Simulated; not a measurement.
Reaction (redistribution): `[SnH3][SnH3]` + `CO[SiH](N)F` → `N[SiH](F)[O][SnH3]` + `[CH3][SnH3]`

Calculated with an electronic-structure code (gas phase, PBE0-D4/def2-TZVP geometries, no zero-point term in ΔE). CBS: MP2 limit from def2 TZ/QZ plus the TZ coupled-cluster correction, frozen cores. Functionals use def2-TZVPP. Elements past krypton have def2 core potentials. For Sn outer-core shells are correlated without core-valence functions, which leaves a few kJ/mol of doubt a bond. Each species was taken in one conformer, which may not be the lowest.

CCSD(T)/CBS gives -56.8 kJ/mol.

Another level gave -48.9 kJ/mol. Which?
A. r2SCAN/def2-TZVPP
B. CCSD/def2-TZVPP
C. PBE-D4/def2-TZVPP
D. MP2/def2-TZVPP

A. r2SCAN -48.9, PBE-D4 -40.3, MP2/def2-TZVPP -61.4, CCSD/def2-TZVPP -54.9 kJ/mol.

Largest T1 diagnostic among the species: 0.013.

The D4 term adds −4.3 kJ/mol with B3LYP and −2.2 kJ/mol with PBE0; it sums over pairs of atoms, weighted by their polarisabilities, and B3LYP, whose exchange is more repulsive, gets the larger term. In def2-TZVPP, CCSD(T) changes the Hartree–Fock value by −13.1 kJ/mol (the triples alone add −2.9 kJ/mol) and MP2 changes it by −16.7 kJ/mol.

B3LYP here is the variant with VWN-RPA as its local correlation; programs differ in this.

CCSD(T)/CBS has its own doubt, a few kJ/mol and more with outer-core shells, so smaller differences from it don't rank the levels.

Wall times of runs on species here (8 to 11 atoms): PBE0-D4/def2-TZVPP single point (4 runs), 0.95 to 6 s each; PBE0-D4/def2-TZVP vibrational analysis (3 runs), 30 to 87 s each. They ran on 2 to 4 threads of AMD EPYC 7R13 or AMD EPYC 9R45 (where recorded). Some hosts were shared, and the program was a development build.
